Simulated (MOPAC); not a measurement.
MOPAC input (PM3):

```
PM3 FORCE THERMO(298,298) PRECISE LET CHARGE=1 GEO-OK AUX(PRECISION=9) THREADS=1
H4As

As   -0.00000000 1    0.00000000 1   -0.00000000 1
H    -0.83486481 1   -1.08431910 1   -0.46772234 1
H    -0.52472125 1    1.25679677 1   -0.48645740 1
H     1.34766765 1   -0.18247153 1   -0.49194246 1
H     0.01191841 1    0.00999386 1    1.44612219 1
```

Output:

```
 *******************************************************************************
 **                                                                           **
 **                              MOPAC v23.2.5                                **
 **                                                                           **
 *******************************************************************************
 ** MOPAC's Digital Object Identifier: https://doi.org/10.5281/zenodo.6511958 **
 **                                                                           **
 ** Please cite the open-source release paper for use of this MOPAC version:  **
 ** J. E. Moussa and J. J. P. Stewart (2026)                                  **
 ** MOPAC: An open-source semiempirical molecular orbital program             **
 ** J. Open Source Softw., 11(119), 8025, https://doi.org/10.21105/joss.08025 **
 *******************************************************************************

                              PM3 CALCULATION RESULTS

 *******************************************************************************
 *  PM3        - The PM3 Hamiltonian to be used
 *  GEO-OK     - OVERRIDE INTERATOMIC DISTANCE AND OTHER SAFETY CHECKS
 *
 *
 *
 *                 CHARGE ON SYSTEM = +1
 *
 *
 *
 *  LET        - OVERRIDE SOME SAFETY CHECKS
 *  PRECISE    - TIGHTER CRITERIA TO BE USED
 *  FORCE      - FORCE CALCULATION SPECIFIED
 *  AUX        - OUTPUT AUXILIARY INFORMATION
 *  THERMO     - THERMODYNAMIC QUANTITIES TO BE CALCULATED
 *******************************************************************************
PM3 FORCE THERMO(298,298) PRECISE LET CHARGE=1 GEO-OK AUX(PRECISION=9) THREADS=1
 H4As

   ATOM   CHEMICAL          X               Y               Z
  NUMBER   SYMBOL      (ANGSTROMS)     (ANGSTROMS)     (ANGSTROMS)

     1      As         -0.00000000  *   0.00000000  *  -0.00000000  *
     2       H         -0.83486481  *  -1.08431910  *  -0.46772234  *
     3       H         -0.52472125  *   1.25679677  *  -0.48645740  *
     4       H          1.34766765  *  -0.18247153  *  -0.49194246  *
     5       H          0.01191841  *   0.00999386  *   1.44612219  *

          CARTESIAN COORDINATES

    NO.       ATOM           X           Y           Z

     1        As         -0.0000      0.0000     -0.0000
     2         H         -0.8349     -1.0843     -0.4677
     3         H         -0.5247      1.2568     -0.4865
     4         H          1.3477     -0.1825     -0.4919
     5         H          0.0119      0.0100      1.4461

  H: (PM3): J. J. P. STEWART, J. COMP. CHEM. 10, 209 (1989).
 As: (PM3): J. J. P. STEWART, J. COMP. CHEM. 12, 320-341 (1991).

           Empirical Formula: H4 As  =     5 atoms

      MOLECULAR POINT GROUP   :   Td

      RHF CALCULATION, NO. OF DOUBLY OCCUPIED LEVELS = 4

          HEAT OF FORMATION =     190.153772 KCALS/MOLE

          CARTESIAN COORDINATE DERIVATIVES

   NUMBER  ATOM         X            Y            Z

     1      As     -0.000003     0.000001    -0.000003
     2       H      0.023164     0.000000    -0.000000
     3       H     -0.007720     0.021835     0.000000
     4       H     -0.007721    -0.010919     0.018912
     5       H     -0.007720    -0.010917    -0.018910

 DIPOLE           X         Y         Z       TOTAL
 POINT-CHG.     0.000    -0.000     0.000     0.000
 HYBRID        -0.000     0.000    -0.000     0.000
 SUM            0.000    -0.000     0.000     0.000

          GRADIENT NORM =   0.04632

          MOLECULAR WEIGHT =   78.95

          ROTATIONAL CONSTANTS IN CM(-1)

          A =    2.99881793   B =    2.99881780   C =    2.99881777

           PRINCIPAL MOMENTS OF INERTIA IN UNITS OF 10**(-40)*GRAM-CM**2

          A =        9.3346   B =        9.3346   C =        9.3346

          ORIENTATION OF MOLECULE IN FORCE CALCULATION

    NO.       ATOM         X         Y         Z

     1         As      -0.0000   -0.0000    0.0000
     2          H       1.4462   -0.0000    0.0000
     3          H      -0.4821    1.3635    0.0000
     4          H      -0.4821   -0.6817    1.1808
     5          H      -0.4821   -0.6817   -1.1808

    FIRST DERIVATIVES WILL BE USED IN THE CALCULATION OF SECOND DERIVATIVES

    FOR POINT-GROUP Td   THERE ARE  24 UNIQUE SYMMETRY FUNCTIONS.


(To convert to Hartree/Bohr^2, multiply by (10^(-21) x N x a0^2)/(4.184 x 627.51) =  0.0642)

           FORCE MATRIX IN MILLIDYNES/ANGSTROM

                 As  1       H  2       H  3       H  4       H  5
 ------------------------------------------------------------------
    As    1   7.427447
     H    2   2.565203   2.676172
     H    3   2.566104   0.222244   2.676172
     H    4   2.565972   0.222234   0.222234   2.676172
     H    5   2.565963   0.222213   0.222213   0.222213   2.676172

          HEAT OF FORMATION =     190.153772 KCALS/MOLE

          ZERO POINT ENERGY      18.690 KCAL/MOL

           NORMAL COORDINATE ANALYSIS (Total motion = 1 Angstrom)

   Root No.       1         2         3         4         5         6         7         8

                 1 T2      1 T2      1 T2      1 E       1 E       1 A1      2 T2      2 T2

                 862.6     862.6     862.6     996.9     996.9    2058.1    2144.6    2144.6

           1   -0.0036   -0.0042   -0.0101    0.0000   -0.0000   -0.0000   -0.0083   -0.0020
           2   -0.0056   -0.0088    0.0053    0.0000    0.0000   -0.0000    0.0024   -0.0074
           3   -0.0105    0.0061    0.0006   -0.0000   -0.0000   -0.0000    0.0004    0.0022
           4    0.0033    0.0038    0.0092    0.0000    0.0000    0.2500    0.4940    0.1193
           5    0.1538    0.2408   -0.1459    0.2500   -0.0020   -0.0000    0.0047   -0.0148
           6    0.2884   -0.1681   -0.0178   -0.0020   -0.2500    0.0000    0.0008    0.0045
           7    0.1352    0.1763    0.2040    0.2357   -0.0019   -0.0833    0.0860   -0.1334
           8    0.0517    0.0689    0.0641    0.0833   -0.0007    0.2357   -0.2854    0.3512
           9    0.2884   -0.1681   -0.0178    0.0020    0.2500    0.0000    0.0008    0.0045
          10    0.1409    0.0223    0.2658   -0.1195   -0.2032   -0.0833    0.0240    0.1190
          11    0.2131    0.1089   -0.1634   -0.1655    0.1456   -0.1179    0.0621    0.1592
          12    0.1858    0.0603    0.0126   -0.1443    0.0011    0.2041   -0.0985   -0.2968
          13   -0.0109    0.1108    0.2752   -0.1162    0.2050   -0.0833    0.0105    0.0435
          14   -0.0016    0.2340   -0.1502   -0.1678   -0.1430   -0.1179    0.0430    0.0525
          15    0.0192   -0.1797   -0.0252    0.1443   -0.0011   -0.2041    0.0671    0.1209

   Root No.       9

                 2 T2

                2144.6

           1   -0.0011
           2   -0.0023
           3   -0.0084
           4    0.0629
           5   -0.0045
           6   -0.0168
           7   -0.0389
           8    0.0994
           9   -0.0168
          10   -0.1137
          11   -0.1624
          12    0.2566
          13    0.1679
          14    0.2359
          15    0.3998

           MASS-WEIGHTED COORDINATE ANALYSIS (NORMAL COORDINATES)

   Root No.       1         2         3         4         5         6         7         8

                 1 T2      1 T2      1 T2      1 E       1 E       1 A1      2 T2      2 T2

                 862.6     862.6     862.6     996.9     996.9    2058.1    2144.6    2144.6

           1   -0.0573   -0.0706   -0.1657    0.0000   -0.0000   -0.0000   -0.1188   -0.0314
           2   -0.0837   -0.1435    0.0901    0.0000    0.0000   -0.0000    0.0345   -0.1143
           3   -0.1595    0.1007    0.0123   -0.0000   -0.0000   -0.0000    0.0060    0.0360
           4    0.0060    0.0074    0.0174    0.0000    0.0000    0.5000    0.8234    0.2173
           5    0.2662    0.4566   -0.2865    0.5000    0.0041   -0.0000    0.0080   -0.0265
           6    0.5073   -0.3203   -0.0390    0.0041   -0.5000    0.0000    0.0014    0.0084
           7    0.2436    0.3391    0.3834    0.4714    0.0039   -0.1667    0.1446   -0.2396
           8    0.0928    0.1323    0.1199    0.1667    0.0014    0.4714   -0.4790    0.6305
           9    0.5073   -0.3203   -0.0390   -0.0041    0.5000    0.0000    0.0014    0.0084
          10    0.2557    0.0467    0.5037   -0.2323   -0.4102   -0.1667    0.0398    0.2165
          11    0.3701    0.2051   -0.3195   -0.3357    0.2859   -0.2357    0.1033    0.2899
          12    0.3273    0.1152    0.0182   -0.2887   -0.0024    0.4082   -0.1637   -0.5397
          13   -0.0113    0.2153    0.5242   -0.2390    0.4063   -0.1667    0.0165    0.0761
          14   -0.0075    0.4435   -0.2905   -0.3310   -0.2914   -0.2357    0.0704    0.0914
          15    0.0332   -0.3428   -0.0459    0.2887    0.0024   -0.4082    0.1094    0.2127

   Root No.       9

                 2 T2

                2144.6

           1   -0.0155
           2   -0.0330
           3   -0.1184
           4    0.1077
           5   -0.0077
           6   -0.0275
           7   -0.0656
           8    0.1675
           9   -0.0275
          10   -0.1848
          11   -0.2640
          12    0.4164
          13    0.2767
          14    0.3887
          15    0.6590

          DESCRIPTION OF VIBRATIONS

 VIBRATION          3    1T2         ATOM PAIR     ENERGY CONTRIBUTION    RADIAL
 FREQUENCY           862.64         As1 -- H 5         +36.7% ( 52.8%)      0.0%
 TRANSITION DIPOLE   0.9245         As1 -- H 4         +36.2% ( 52.4%)      0.1%
 TRAVEL (Ang.)       0.4480         As1 -- H 3         +17.4% ( 36.3%)      7.9%
 REDUCED MASS        0.3889         As1 -- H 2          +9.7% ( 27.1%)     18.8%
 EFFECTIVE MASS      1.8298
 FORCE CONSTANT      0.1705

 VIBRATION          5    1E          ATOM PAIR     ENERGY CONTRIBUTION    RADIAL
 FREQUENCY           996.95         As1 -- H 3         +25.0% ( 36.2%)      0.0%
 TRANSITION DIPOLE   0.0000         As1 -- H 2         +25.0% ( 36.2%)      0.0%
 TRAVEL (Ang.)       0.5181         As1 -- H 4         +25.0% ( 36.2%)      0.0%
 REDUCED MASS        0.2520         As1 -- H 5         +25.0% ( 36.2%)      0.0%
 EFFECTIVE MASS      1.0079
 FORCE CONSTANT      0.1476

 VIBRATION          6    1A1         ATOM PAIR     ENERGY CONTRIBUTION    RADIAL
 FREQUENCY          2058.11         As1 -- H 2         +25.0% ( 51.2%)    100.0%
 TRANSITION DIPOLE   0.0000         As1 -- H 3         +25.0% ( 51.2%)    100.0%
 TRAVEL (Ang.)       0.3606         As1 -- H 4         +25.0% ( 51.2%)    100.0%
 REDUCED MASS        0.2520         As1 -- H 5         +25.0% ( 51.2%)    100.0%
 EFFECTIVE MASS      1.0079
 FORCE CONSTANT      0.6288

 VIBRATION          9    2T2         ATOM PAIR     ENERGY CONTRIBUTION    RADIAL
 FREQUENCY          2144.64         As1 -- H 5         +67.3% ( 81.3%)     99.9%
 TRANSITION DIPOLE   0.2443         As1 -- H 4         +28.2% ( 52.6%)     98.5%
 TRAVEL (Ang.)       0.2422         As1 -- H 3          +3.3% ( 18.0%)     83.0%
 REDUCED MASS        0.5379         As1 -- H 2          +1.2% ( 10.9%)     63.0%
 EFFECTIVE MASS      1.2625
 FORCE CONSTANT      1.4577

      SYMMETRY NUMBER FOR POINT-GROUP Td  = 12

          SYSTEM IS A GROUND STATE

 H4As

          MOLECULE IS NOT LINEAR

          THERE ARE  9 GENUINE VIBRATIONS IN THIS SYSTEM
          THIS THERMODYNAMICS CALCULATION IS LIMITED TO
          MOLECULES WHICH HAVE NO INTERNAL ROTATIONS

                    CALCULATED THERMODYNAMIC PROPERTIES
                                          *
   TEMP. (K)   PARTITION FUNCTION   H.O.F.    ENTHALPY  HEAT CAPACITY ENTROPY
                                   KCAL/MOL   CAL/MOLE    CAL/K/MOL  CAL/K/MOL

 298.00  VIB.     0.1065D+01                   164.2718     2.4471     0.6773
         ROT.     0.8478D+02                   888.2803     2.9808    11.8042
         INT.     0.9033D+02                  1052.5521     5.4279    12.4814
         TRA.     0.6782D+27                  1480.4672     4.9680    39.0114
         TOT.                      190.154    2533.0192    10.3959    51.4928

   *: NOTE: HEATS OF FORMATION ARE RELATIVE TO THE
            ELEMENTS IN THEIR STANDARD STATE AT 298K
              (=  Standard Enthalpy of Formation).

            Hvib:  Zero-point energy is not included.
                   frequencies of less than zero cm-1 are not included.
            Hrot = (3/2)RT
            Htra = (3/2)RT + pV = (5/2)RT

            Heat capacity is Cp, not Cv

          For more information, see: HTTP://OpenMOPAC.net/Manual/thermochemistry.html

           FORCE CONSTANT IN CARTESIAN COORDINATES (Millidynes/A)

    ATOM   CHEMICAL       X               Y               Z
   NUMBER   SYMBOL  FORCE CONSTANT  FORCE CONSTANT  FORCE CONSTANT

      1      As        4.287910        4.287910        4.287910
      2       H        2.641593        0.309725        0.309725
      3       H        0.568822        2.382497        0.309725
      4       H        0.568822        0.827918        1.864304
      5       H        0.568822        0.827918        1.864304

 **********************
 *                    *
 * JOB ENDED NORMALLY *
 *                    *
 **********************

 == MOPAC DONE ==
```

The dipole moment of an ion depends on the origin.
